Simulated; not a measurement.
Computed with an electronic-structure code on PBE0-D4/def2-TZVP structures; ΔE is electronic, products minus reactants. CBS: MP2 limit from def2 TZ/QZ plus the TZ coupled-cluster correction, frozen cores. DFT in def2-TZVPP. For Ga, Se outer-core shells are correlated without core-valence functions, which leaves a few kJ/mol of doubt a bond. Scalar relativity is left out up to krypton. One conformer a species, not always the lowest. Close contacts that the SMILES don't draw, and that count in the energies: Se···B 2.35 Å in `CBC[SeH]`.

Reaction (formal exchange of groups at the Se–Ga bond): `[OH][GaH][SeH]` + `CBC` → `CBC[SeH]` + `[OH][GaH2]`

CCSD(T)/CBS gives +133.1 kJ/mol.

(1) Another level gave +126.1 kJ/mol. Which?
A. BHLYP/def2-TZVPP
B. r2SCAN-D4/def2-TZVPP
C. MP2/def2-TZVPP
D. CAM-B3LYP/def2-TZVPP

Largest T1 diagnostic among the species: 0.015.

## Answers

(1) C. MP2/def2-TZVPP 126.1, r2SCAN-D4 134.8, CAM-B3LYP 142.1, BHLYP 149.8 kJ/mol.

Leaving LDA and LC-ωPBE aside and taking each functional with its dispersion term where it has one, the values, not all of them listed here, spread over 28.7 kJ/mol, from revPBE-D4 to BHLYP-D4. LDA lies −9.3 kJ/mol from PBE without D4. In def2-TZVPP, CCSD(T) changes the Hartree–Fock value by −37.1 kJ/mol (the triples alone add −5.9 kJ/mol) and MP2 changes it by −39.2 kJ/mol.

CCSD(T)/CBS has its own doubt, a few kJ/mol and more with outer-core shells, so smaller differences from it don't rank the levels.

Wall times of runs on species here (5 to 11 atoms): revPBE-D4/def2-TZVPP single point (4 runs), 1 to 2.7 s each; PBE0-D4/def2-TZVPP single point (4 runs), 2.3 to 3 s each; r2SCAN-D4/def2-TZVPP single point (4 runs), 3.2 to 4.1 s each; PBE0-D4/def2-TZVP vibrational analysis (4 runs), 75 s to 2 min each. They ran on 2 to 4 threads of Arm Neoverse V2 (where recorded). Some hosts were shared with other jobs. The program was a development build.
